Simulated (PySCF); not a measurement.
Nd(NC)3 at several levels of theory

Computed with PySCF 2.14.0 (density fitting, no spin-orbit coupling) at the geometry relaxed with TPSS:

```xyz
7
Nd(NC)3 (singlet in the valence; each metal's 4f electrons, 3 of them, lie in its core potential, out of spins and levels)
Nd    0.0000    0.0000    0.0000
N     2.2768    0.0000    0.0000
C     3.4744    0.0000    0.0000
N    -1.1384    1.9718    0.0000
C    -1.7372    3.0089    0.0000
N    -1.1384   -1.9718    0.0000
C    -1.7372   -3.0089    0.0000
```

```tsv
level	basis	state	HOMO (eV)	gap (eV)	charge on Nd1 (e)	population of f-type functions on Nd1 (polarisation alone where 4f lies in the core)	dipole about the centre of mass (D)	largest force component (eV/Å)
TPSS	Nd lcecp-1-SVP with ECP49, N def2-SVP, C def2-SVP	singlet	-7.28	3.23	1.34	0.06	0.00	0.00
TPSSh	the same	singlet	-7.90	4.14	1.41	0.06	0.00	0.51
PBE	the same	singlet	-7.09	2.77	1.22	0.06	0.00	0.34
M06-L	the same	singlet	-7.35	3.86	1.55	0.06	0.00	0.77
TPSS	Nd lcecp-1-TZVP with ECP49, N def2-TZVP, C def2-TZVP	singlet	-7.44	3.40	1.91	0.07	0.00	0.89
```

In the lcecp rows the 4f levels are missing from HOMO and gap, and the state counts the valence alone.

Charges are Mulliken's, which hang on the basis. The relaxation used the grid (50, 194), these runs (75, 302) or, all-electron (x2c bases, spin-free X2C Hamiltonian), (99, 590).

Q: What does CAM-B3LYP with Nd lcecp-1-SVP with ECP49, N def2-SVP, C def2-SVP give here?

A: state singlet, HOMO (eV) -10.19, gap (eV) 7.46, charge on Nd1 (e) 1.37, population of f-type functions on Nd1 (polarisation alone where 4f lies in the core) 0.07, dipole about the centre of mass (D) 0.00, largest force component (eV/Å) 1.57. Time: 8.8 s on 2 threads of Arm Neoverse V1, on a shared host, from an already converged density.

In the first row's basis the gap widens with exact exchange: 2.8 to 3.9 eV for PBE, TPSS, M06-L (none); 4.1 eV for TPSSh (a fixed share); 7.5 eV for CAM-B3LYP (rising or full at long range).

No frequency check is given that shows the relaxed geometry to be a minimum. An lcecp potential fixes the number of 4f electrons, so in runs with it no electron can move into or out of that shell.
